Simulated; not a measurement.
Reaction (ligand exchange at a B–C bond): `CC(C)BO` + CH₃SH → `CSBO` + `CCC`

Program: an electronic-structure code. Geometries: PBE0-D4/def2-TZVP. ΔE: electronic, gas phase. CBS: MP2 limit from def2 TZ/QZ plus the TZ coupled-cluster correction, frozen cores. This one scheme is used for every species. Functionals use def2-TZVPP. Each species was taken in one conformer, which may not be the lowest.

```
       level  ΔE (kJ/mol)
       BHLYP        -82.0
MP2/def2-SVP        -84.8
```

**Question.** What does CCSD(T)/CBS give? (Estimate.)

**Answer.** The program gave: -78.8 kJ/mol. The listed levels differ from it by -3.2, -6.0 kJ/mol.

**Question.** What do rigid-rotor, harmonic-oscillator terms from PBE0-D4/def2-TZVP frequencies (298.15 K, 1 bar) make of the CCSD(T)/CBS value? (Best estimate.)

**Answer.** Computed: ΔZPE = +7.1 kJ/mol, ΔH = -72.1 kJ/mol, ΔS = -5 J/(mol·K), ΔG = -70.7 kJ/mol. Modes under 50 cm⁻¹ make the entropy rough.

Largest T1 diagnostic among the species: 0.013.

From BLYP to BHLYP (50 % exact exchange), in def2-TZVPP and without D4, ΔE moves by +3.1 kJ/mol. At CCSD(T), def2-SVP lies −3.2 kJ/mol from the extrapolated value and def2-TZVPP +0.7 kJ/mol.

CCSD(T)/CBS has its own doubt, a few kJ/mol and more with outer-core shells, so smaller differences from it don't rank the levels.

Wall times of runs on species here (6 to 14 atoms): CCSD(T)/def2-SVP single point (4 runs), 0.2 to 8 s each; PBE0-D4/def2-TZVP vibrational analysis (4 runs), 7.5 s to 3.2 min each. They ran on 2 to 4 threads of various Arm Neoverse and Intel Xeon processors (where recorded). Some hosts were shared with other jobs. The program was a development build.
